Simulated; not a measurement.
`[CH3][Hf]([Cl])([Cl])[Cl]`. The species carries charge 0 and has multiplicity 1. Hf: def2 effective core potential.

```xyz
8

C    -0.1612   -0.5461   -1.0274
Hf    0.1376    0.4660    0.8771
Cl    0.1434   -1.2215    2.4837
Cl    2.1877    1.5563    0.6848
Cl   -1.6627    1.9295    1.0910
H    -1.1110   -1.0931   -1.0349
H     0.6444   -1.2641   -1.2198
H    -0.1783    0.1731   -1.8544
```

Question: List the harmonic frequencies (cm⁻¹, unscaled) at PBE0-D4/def2-TZVP. (Best estimate.)

Answer: The calculation gave: 93, 93, 93, 108, 127, 127, 375, 384, 384, 516, 516, 520, 1185, 1406, 1406, 3016, 3106, 3106.

Question: Is this a minimum?

Answer: Yes, all 18 modes are real.

Question: Give the ideal-gas thermochemistry at 298.15 K and 1 bar (rigid rotor, harmonic oscillator; point group C3v, symmetry number 3).

Answer: Zero-point energy 99.1 kJ/mol; H(298) − E = 124.7 kJ/mol; entropy 400.1 J/(mol·K), of which translation 180.0, rotation 115.0, vibration 105.1; G(298) − E = 5.4 kJ/mol. Modes under 100 cm⁻¹ are hindered rotations or soft bends, so the harmonic entropy is rough.

Question: Rotational constants (cm⁻¹)?

Answer: 0.04388, 0.04387, 0.03124.

Wall times of runs on this molecule (8 atoms): PBE0-D4/def2-TZVP relaxation, 29 s; PBE0-D4/def2-TZVP vibrational analysis, 2.2 min. They ran on 4 threads of AMD EPYC 7B13. The hosts were shared, so the times are rough. The program was a development build.
